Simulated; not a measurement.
Reactions of `[SiH3]C1=C[SiH2]O1`.

Program: an electronic-structure code. Geometries: PBE0-D4/def2-TZVP. ΔE: electronic, gas phase. CCSD(T)/CBS is the MP2 limit (def2-TZVPP, def2-QZVPP) plus CCSD(T) − MP2 in def2-TZVPP, frozen cores. This one scheme is used for every species. Functionals use def2-TZVPP. For Ge outer-core shells are correlated without core-valence functions, which leaves a few kJ/mol of doubt a bond. Scalar relativity is left out up to krypton. One conformer a species, not always the lowest.

| reaction | ωB97X-V (eV) | MP2/CBS(def2) (eV) |
| --- | --- | --- |
| `[SiH3]C1=C[SiH2]O1` + `[OH][GeH]([F])[F]` → `[F][GeH]([F])[O][SiH3]` + `C1=C[SiH2]O1` | -1.00 | -1.00 |
| `[SiH3]C1=C[SiH2]O1` + `BNCC=C` → `C=CCN[SiH3]` + `BC1=C[SiH2]O1` | 0.95 | 0.95 |
| `[SiH3]C1=C[SiH2]O1` + `[F][AlH][SH]` → `[F][AlH][S][SiH3]` + `C1=C[SiH2]O1` | -0.62 | -0.66 |
| `[SiH3]C1=C[SiH2]O1` + `CB(O)F` → `CB(F)O[SiH3]` + `C1=C[SiH2]O1` | -0.87 | -0.87 |
| `[SiH3]C1=C[SiH2]O1` + `NCS` → `[SiH3]NCS` + `C1=C[SiH2]O1` | -0.52 | -0.52 |
| `[SiH3]C1=C[SiH2]O1` + `OB(O)O` → `OB(O)O[SiH3]` + `C1=C[SiH2]O1` | -0.92 | -0.91 |
| `[SiH3]C1=C[SiH2]O1` + `O=CO` → `O=CO[SiH3]` + `C1=C[SiH2]O1` | -0.81 | -0.82 |

Question: Give the CCSD(T)/CBS values in the same order. (An estimate is asked.)

Answer: Computed: -1.00, 0.95, -0.61, -0.86, -0.50, -0.90, -0.81 eV.

Largest T1 diagnostic: 0.016, for `O=CO`.

Wall-clock times of runs on species here (5 to 14 atoms): PBE0-D4/def2-TZVPP single point (17 runs), 1.1 to 4.2 s each on 2 to 4 threads; CCSD(T)/def2-QZVPP single point (3 runs), 11 s to 8 min each on 2 threads, plus one NVIDIA H100 GPU for one of the runs. They ran on various AMD EPYC and Arm Neoverse processors (where recorded). Some hosts and some GPUs were shared with other jobs. The program was a development build.
